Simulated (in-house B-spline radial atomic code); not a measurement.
## The dubnium ion Db⁸⁺: [Rn] 5f11

Method: Dirac-Kohn-Sham wB97X, spherical fractional occupations, exact exchange averaged over the configuration, Fermi nucleus of rms radius 5.95995 fm. Calculated with a radial B-spline atomic code at the basis-set limit.

Z_r = [3n² - l(l+1)]/(2<r>); Z_e = n√(-2ε); the last column is Slater's effective charge. Values are occupation-weighted means over j. An effective charge above Z reflects the relativistic contraction of the inner shells.

```tsv
shell	electrons	ε (eV)	<r> (bohr)	Z_r	Z_e	Slater
1s	2	-161360	0.01106	135.60	108.90	104.70
2s	2	-31931	0.04547	131.95	96.89	100.85
2p	6	-25947	0.04404	113.52	87.34	100.85
3s	2	-8501.2	0.1195	113.00	74.99	93.75
3p	6	-6854.1	0.1256	99.53	67.33	93.75
3d	10	-5361.3	0.1173	89.51	59.55	83.85
4s	2	-2432.3	0.2569	93.41	53.48	77.25
4p	6	-1886.7	0.28	82.14	47.10	77.25
4d	10	-1337.4	0.2927	71.75	39.66	65.85
4f	14	-854.33	0.2809	64.09	31.70	54.45
5s	2	-682.5	0.5158	72.70	35.41	47.35
5p	6	-500.84	0.582	62.72	30.34	47.35
5d	10	-309.91	0.6693	51.55	23.86	33.85
6s	2	-201.78	1.066	50.65	23.11	17.90
6p	6	-150.37	1.258	42.12	19.95	17.90
5f	11	-146.25	0.8324	37.84	16.39	23.50
```

The least bound orbital is 6p3/2 at -140.6 eV, and it is also the most diffuse (<r> = 1.319 bohr).

Spin-orbit splittings of the orbital energies (j = l + 1/2 above j = l - 1/2 when positive): 2p 7572 eV, 3p 1806 eV, 3d 332 eV, 4p 502 eV, 4d 86.32 eV, 4f 24.62 eV, 5p 136.4 eV, 5d 20.26 eV, 6p 29.15 eV, 5f 3.812 eV.

For the 1s electron the small component carries 17.5 % of the norm, the zero-frequency Breit interaction raises the level by 823.4 eV, self-energy by 617 eV, and vacuum polarisation lowers it by 191.3 eV.

The calculation behind this took 13 s of wall time on one thread (processor not recorded).
